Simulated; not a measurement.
Two isomers of C3H9BO: A = `CCB(C)O`, B = `CBOCC`.

Program: an electronic-structure code. Geometries: PBE0-D4/def2-TZVP. ΔE: electronic, gas phase. CBS: MP2 limit from def2 TZ/QZ plus the TZ coupled-cluster correction, frozen cores. Functionals use def2-TZVPP. Each species was taken in one conformer, which may not be the lowest.

Which isomer does CCSD(T)/CBS put lower? Give the gap. (An estimate is asked.)

Computed: A, by 76.8 kJ/mol.

Give E(B) − E(A) in kJ/mol with PBE-D4, CCSD(T)/def2-SVP, CCSD/def2-TZVPP, MP2/def2-TZVPP, CCSD(T)/def2-TZVPP, ωB97M-V, LDA (SPW92). (An estimate is asked.)

The calculation gave: PBE-D4 75.2, CCSD(T)/def2-SVP 67.5, CCSD/def2-TZVPP 74.4, MP2/def2-TZVPP 80.0, CCSD(T)/def2-TZVPP 74.9, ωB97M-V 76.1, LDA (SPW92) 77.9. None reverses the order clearly.

Does the order hold for the free energy at 298.15 K (harmonic terms from PBE0-D4)? (An estimate is asked.)

The calculation gave: Yes: G(B) − G(A) = +75.3 kJ/mol, for one conformer each. Modes under 60 cm⁻¹, often nearly free rotors, make the harmonic entropy too high.

Largest T1 diagnostic: 0.012.

In def2-TZVPP, CCSD(T) changes the Hartree–Fock value by +14.3 kJ/mol (the triples alone add +0.6 kJ/mol) and MP2 changes it by +19.3 kJ/mol. Leaving LDA and LC-ωPBE aside and taking each functional with its dispersion term where it has one, the values, not all of them listed here, spread over 11.5 kJ/mol, from BLYP-D4 to PBE-QIDH. LDA lies +4.5 kJ/mol from PBE without D4.

Wall times of runs on species here (14 atoms): BLYP-D4/def2-TZVPP single point (2 runs), 2.4 to 3.7 s each; CCSD(T)/def2-SVP single point (2 runs), 8 to 13 s each; wB97M-V/def2-TZVPP single point (2 runs), 12 to 19 s each; CCSD(T)/def2-TZVPP single point (2 runs), 4.1 to 6.3 min each. They ran on 4 threads of Arm Neoverse V2 (where recorded). Some hosts were shared, and the program was a development build.
